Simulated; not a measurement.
All-electron atom: Sn in [Kr] 4d10 5p4 (not the ground configuration).

Method: scalar-relativistic Kohn-Sham, PBE, spin-polarised, spherical densities, point nucleus; open shells are filled with parallel spins first (spin-orbit coupling, left out, can overturn this in heavy ions); computed with a radial shooting solver on a logarithmic mesh with Libxc functionals.

Energy parts (eV):
| part | energy |
|---|---|
| total | -168076.681 |
| kinetic | 175486.643 |
| electron-nucleus | -406313.231 |
| Hartree | 67231.140 |
| exchange-correlation | -4481.234 |

Orbitals (lengths in bohr, moments of r in powers of bohr; r(max) is where P^2 peaks):
1s up: occ. 1; eigenvalue (eV) -29017.16; <1/r> 53.09; <r^4> 3.405e-06; r(max) 0.01877
1s down: occ. 1; eigenvalue (eV) -29017.12; <1/r> 53.09; <r^4> 3.405e-06; r(max) 0.01877
2s up: occ. 1; eigenvalue (eV) -4382.919; <1/r> 12.11; <r^4> 0.0005924; r(max) 0.1061
2s down: occ. 1; eigenvalue (eV) -4382.908; <1/r> 12.11; <r^4> 0.0005924; r(max) 0.1061
2p up: occ. 3; eigenvalue (eV) -3934.765; <1/r> 11.65; <r^4> 0.0004262; r(max) 0.08494
2p down: occ. 3; eigenvalue (eV) -3934.738; <1/r> 11.65; <r^4> 0.0004262; r(max) 0.08495
3s up: occ. 1; eigenvalue (eV) -848.1141; <1/r> 4.302; <r^4> 0.02645; r(max) 0.3075
3s down: occ. 1; eigenvalue (eV) -848.0824; <1/r> 4.302; <r^4> 0.02645; r(max) 0.3075
3p up: occ. 3; eigenvalue (eV) -701.6757; <1/r> 4.095; <r^4> 0.02800; r(max) 0.3010
3p down: occ. 3; eigenvalue (eV) -701.6396; <1/r> 4.095; <r^4> 0.02800; r(max) 0.3010
3d up: occ. 5; eigenvalue (eV) -476.2822; <1/r> 3.865; <r^4> 0.02549; r(max) 0.2511
3d down: occ. 5; eigenvalue (eV) -476.2493; <1/r> 3.865; <r^4> 0.02549; r(max) 0.2511
4s up: occ. 1; eigenvalue (eV) -136.8345; <1/r> 1.695; <r^4> 0.8557; r(max) 0.7456
4s down: occ. 1; eigenvalue (eV) -136.7545; <1/r> 1.695; <r^4> 0.8542; r(max) 0.7457
4p up: occ. 3; eigenvalue (eV) -92.5964; <1/r> 1.538; <r^4> 1.246; r(max) 0.7884
4p down: occ. 3; eigenvalue (eV) -92.5076; <1/r> 1.539; <r^4> 1.240; r(max) 0.7886
4d up: occ. 5; eigenvalue (eV) -28.6624; <1/r> 1.220; <r^4> 3.762; r(max) 0.8865
4d down: occ. 5; eigenvalue (eV) -28.4599; <1/r> 1.225; <r^4> 3.610; r(max) 0.8860
5p up: occ. 3; eigenvalue (eV) -5.3726; <1/r> 0.4227; <r^4> 185.8; r(max) 2.479
5p down: occ. 1; eigenvalue (eV) -4.1114; <1/r> 0.4159; <r^4> 225.6; r(max) 2.463

The highest occupied level is 5p down at -4.111 eV. Summed over all electrons, <r^2> = 66.02 bohr^2, which gives a Langevin (diamagnetic) susceptibility term of -52.3 x 10^-6 cm^3/mol.

Timing: the calculation behind this took 0.22 s of wall time on one thread (processor not recorded).
